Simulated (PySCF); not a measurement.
C2H5Al, SMILES C=[CH][AlH2]. Atoms are numbered in the order given.

```xyz
8

Al    -0.0834     1.1721     0.0000
H     -1.6599     1.3682     0.0000
H      0.8992     2.4192     0.0000
C      0.5695    -0.6526     0.0000
C     -0.3035    -1.6650     0.0000
H      1.6270    -0.9168     0.0000
H      0.0003    -2.7106     0.0000
H     -1.3782    -1.4925     0.0000
```
Charge 0, spin multiplicity 1.

The structure is a stationary point at PBE0-D3(BJ)/def2-TZVP.

Method: CAM-B3LYP/def2-TZVPD run with PySCF.

Mulliken values depend strongly on the basis, most of all with diffuse functions as here. ESP charges are fitted to the potential on shells at 1.4 to 2.0 van der Waals radii. Atomic charges (e):

```tsv
atom	IAO	ESP fit	meta-Löwdin	Mulliken
Al1	0.75	0.83	0.56	0.23
H2	-0.22	-0.28	-0.16	-0.10
H3	-0.21	-0.30	-0.15	-0.11
C4	-0.51	-0.36	-0.40	-0.22
C5	-0.25	-0.32	-0.19	-0.66
H6	0.15	0.13	0.11	0.35
H7	0.15	0.17	0.11	0.24
H8	0.14	0.14	0.11	0.26
```
